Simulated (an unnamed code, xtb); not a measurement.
Species: PdH, net charge 0, doublet state. The spin state was set by rule; other spins were not relaxed. SMILES: [PdH]

Atoms: Pd1, H2. Bonds: Pd1-H2.

Optimised bond lengths (Å) and angles (degrees) at several levels: GFN-FF with xtb; GFN1-xTB with xtb; GFN2-xTB with xtb; HF/def2-TZVP with the unnamed code; r2SCAN/def2-TZVP with the unnamed code; B3LYP-D3(BJ)/def2-TZVP with the unnamed code; wB97X-V/def2-TZVP with the unnamed code.

```
coordinate  GFN-FF  GFN1-xTB  GFN2-xTB  HF/def2-TZVP  r2SCAN/def2-TZVP  B3LYP-D3(BJ)/def2-TZVP  wB97X-V/def2-TZVP
----------  ------  --------  --------  ------------  ----------------  ----------------------  -----------------
Pd1-H2       1.550     1.532     1.521         1.627             1.523                   1.541              1.543
```
